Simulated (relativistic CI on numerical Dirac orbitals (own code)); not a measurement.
**Electric-dipole transitions in Lv⁶⁹⁺**

These numbers are calculated, not measured: Dirac-Coulomb-Breit CI, KLI orbitals optimised for each configuration, a model potential for QED, unscaled Slater integrals (own radial code, finite nucleus).

CI space (outside the closed core [Ar] 3d10): 4s2.4p6.4d10.4f, 4s2.4p6.4d9.4f2, 4s2.4p5.4d10.4f2, 4s2.4p6.4d10.5s, 4s2.4p6.4d10.5p, 4s2.4p6.4d9.4f.5s, 4s.4p6.4d10.4f2, 4s2.4p6.4d10.5d, 4s2.4p6.4d9.4f.5p, 4s2.4p6.4d10.5f, 4s2.4p6.4d10.5g, 4s2.4p5.4d10.4f.5s, 4s2.4p6.4d10.6s, 4s2.4p6.4d9.4f.5f, 4s2.4p6.4d10.6p, 4s2.4p6.4d10.6d, 4s2.4p6.4d10.6f, 4s.4p6.4d10.5s2, 4s2.4p5.4d10.4f.5d, 4s2.4p6.4d10.7s. Double excitations out of closed p, d and f shells are left out; levels of such configurations are missing from the list, as are those of other unlisted configurations, and high levels can miss mixing partners.

```csv
λ vac (Å),Lower,Upper,A (s⁻¹),log gf,S velocity/length
5.3037,4s2.4p6.4d10.4f 2F°_5/2 [1],4s2.4p6.4d9.4f.5f 2G_7/2 [397],2.67e+13,-0.04,0.96
5.8954,4s2.4p6.4d10.4f 2F°_5/2 [1],4s2.4p6.4d9.4f.5p 2G_7/2 [335],2.44e+13,0.01,0.92
5.8962,4s2.4p6.4d10.4f 2F°_5/2 [1],4s2.4p6.4d10.5g 2G_7/2 [333],1.42e+14,0.77,0.92
6.0317,4s2.4p6.4d10.4f 2F°_7/2 [2],4s2.4p6.4d10.5g 2G_9/2 [340],1.68e+14,0.96,0.91
6.6963,4s2.4p6.4d10.4f 2F°_7/2 [2],4s2.4p5.4d10.4f.5s 2F_7/2 [274],4.94e+13,0.42,0.94
6.7014,4s2.4p6.4d10.4f 2F°_7/2 [2],4s2.4p5.4d10.4f.5s 4F_9/2 [272],1.55e+13,0.02,0.95
6.7046,4s2.4p6.4d10.4f 2F°_5/2 [1],4s2.4p5.4d10.4f.5s 4F_7/2 [246],1.77e+13,-0.02,0.95
6.7056,4s2.4p6.4d10.4f 2F°_5/2 [1],4s2.4p5.4d10.4f.5s 2F_5/2 [245],6.64e+13,0.43,0.95
6.7131,4s2.4p6.4d10.4f 2F°_7/2 [2],4s2.4p5.4d10.4f.5s 2F_5/2 [269],4.18e+13,0.23,0.95
6.7186,4s2.4p6.4d10.4f 2F°_7/2 [2],4s2.4p5.4d10.4f.5s 2F_7/2 [268],2.72e+13,0.17,0.95
6.7213,4s2.4p6.4d10.4f 2F°_5/2 [1],4s2.4p5.4d10.4f.5s 2D_3/2 [243],4.31e+13,0.07,0.95
6.7271,4s2.4p6.4d10.4f 2F°_5/2 [1],4s2.4p5.4d10.4f.5s 2G_7/2 [241],5.86e+13,0.50,0.95
6.7354,4s2.4p6.4d10.4f 2F°_7/2 [2],4s2.4p5.4d10.4f.5s 2G_9/2 [267],5.93e+13,0.61,0.95
6.7564,4s2.4p6.4d10.4f 2F°_5/2 [1],4s2.4p5.4d10.4f.5s 4D_3/2 [239],3.03e+13,-0.08,0.95
7.7027,4s2.4p6.4d10.4f 2F°_5/2 [1],4s2.4p6.4d10.5d 2D_3/2 [226],2.10e+13,-0.13,0.94
7.7541,4s2.4p6.4d10.4f 2F°_5/2 [1],4s2.4p6.4d9.4f.5p 2F_5/2 [225],2.15e+13,0.07,0.91
7.7698,4s2.4p6.4d10.4f 2F°_7/2 [2],4s2.4p6.4d9.4f.5p 2F_7/2 [235],2.74e+13,0.30,0.92
7.7814,4s2.4p6.4d10.4f 2F°_7/2 [2],4s2.4p6.4d9.4f.5p 2H_9/2 [234],1.17e+13,0.03,0.92
7.7897,4s2.4p6.4d10.4f 2F°_7/2 [2],4s2.4p6.4d9.4f.5p 2D_5/2 [233],1.59e+13,-0.06,0.92
7.8139,4s2.4p6.4d10.4f 2F°_7/2 [2],4s2.4p6.4d9.4f.5p 2G_9/2 [231],1.46e+13,0.13,0.93
7.8208,4s2.4p6.4d10.4f 2F°_5/2 [1],4s2.4p6.4d9.4f.5p 2G_7/2 [221],1.95e+13,0.16,0.93
19.022,4s2.4p6.4d10.4f 2F°_5/2 [1],4s2.4p6.4d9.4f2 2F_5/2 [84],1.62e+13,0.72,0.73
19.105,4s2.4p6.4d10.4f 2F°_7/2 [2],4s2.4p6.4d9.4f2 2D_5/2 [101],1.51e+13,0.70,0.73
19.116,4s2.4p6.4d10.4f 2F°_5/2 [1],4s2.4p6.4d9.4f2 2D_3/2 [79],1.35e+13,0.47,0.73
19.211,4s2.4p6.4d10.4f 2F°_7/2 [2],4s2.4p6.4d9.4f2 2F_7/2 [99],1.42e+13,0.80,0.74
19.233,4s2.4p6.4d10.4f 2F°_7/2 [2],4s2.4p6.4d9.4f2 2F_7/2 [97],2.82e+12,0.10,0.73
19.340,4s2.4p6.4d10.4f 2F°_7/2 [2],4s2.4p6.4d9.4f2 2G_9/2 [95],8.11e+12,0.66,0.74
19.499,4s2.4p6.4d10.4f 2F°_7/2 [2],4s2.4p6.4d9.4f2 4F_9/2 [94],3.98e+12,0.36,0.73
19.894,4s2.4p6.4d10.4f 2F°_5/2 [1],4s2.4p6.4d9.4f2 2G_7/2 [71],7.30e+12,0.54,0.73
21.851,4s2.4p6.4d9.4f2 2L_17/2 [23],4s2.4p5.4d10.4f2 2K°_15/2 [129],4.68e+12,0.73,0.90
21.886,4s2.4p6.4d9.4f2 4I_13/2 [25],4s2.4p5.4d10.4f2 4H°_11/2 [128],3.52e+12,0.48,0.90
21.897,4s2.4p6.4d9.4f2 2K_13/2 [6],4s2.4p5.4d10.4f2 2I°_11/2 [113],4.82e+12,0.62,0.90
21.905,4s2.4p6.4d9.4f2 4G_7/2 [5],4s2.4p5.4d10.4f2 4H°_7/2 [112],2.02e+12,0.06,0.92
21.910,4s2.4p6.4d9.4f2 4K_17/2 [47],4s2.4p5.4d10.4f2 4I°_15/2 [144],4.64e+12,0.73,0.90
21.911,4s2.4p6.4d9.4f2 4K_15/2 [16],4s2.4p5.4d10.4f2 4I°_13/2 [123],4.71e+12,0.68,0.91
21.947,4s2.4p6.4d9.4f2 4I_11/2 [8],4s2.4p5.4d10.4f2 4H°_9/2 [115],3.51e+12,0.40,0.90
21.957,4s2.4p6.4d9.4f2 4H_13/2 [21],4s2.4p5.4d10.4f2 4G°_11/2 [125],4.36e+12,0.58,0.91
22.014,4s2.4p6.4d9.4f2 2H_9/2 [13],4s2.4p5.4d10.4f2 2G°_7/2 [118],4.40e+12,0.41,0.91
22.091,4s2.4p6.4d9.4f2 4H_9/2 [7],4s2.4p5.4d10.4f2 4H°_7/2 [112],2.61e+12,0.18,0.91
24.256,4s2.4p6.4d10.4f 2F°_5/2 [1],4s2.4p6.4d9.4f2 2G_7/2 [46],3.76e+12,0.42,0.68
24.287,4s2.4p6.4d10.4f 2F°_5/2 [1],4s2.4p6.4d9.4f2 2D_3/2 [45],3.03e+12,0.03,0.66
24.349,4s2.4p6.4d10.4f 2F°_7/2 [2],4s2.4p6.4d9.4f2 2D_5/2 [64],2.37e+12,0.10,0.67
24.548,4s2.4p6.4d10.4f 2F°_7/2 [2],4s2.4p6.4d9.4f2 2F_7/2 [62],2.85e+12,0.31,0.67
24.768,4s2.4p6.4d10.4f 2F°_5/2 [1],4s2.4p6.4d9.4f2 4G_5/2 [44],2.27e+12,0.10,0.67
24.967,4s2.4p6.4d10.4f 2F°_7/2 [2],4s2.4p6.4d9.4f2 2G_9/2 [61],1.61e+12,0.18,0.67
```

Terms are leading LS components. Brackets give the number of a level in order of energy, since labels repeat. The list gives strong lines, with weight on those to low levels, among the lowest 400 of 733 levels, so that lines to higher ones, which can be the strongest, are missing. Levels whose partners in the same complex of configurations lie outside the list can be far off, and so can their lines. Rates are taken at the computed energies, electric ones in the length gauge. A velocity-to-length ratio far from 1 marks an uncertain rate.

At this charge energies of transitions that change n are usually good to better than 1 %, and those within a shell (Δn = 0) to a few per cent.

LS names give the leading component of a level, which can be under half, so a name can repeat, a term be missing and a line seem to break the LS rules.

Run time: the run behind this took 1.9 s of wall time on one thread of Arm Neoverse V1. The host was shared with other jobs.
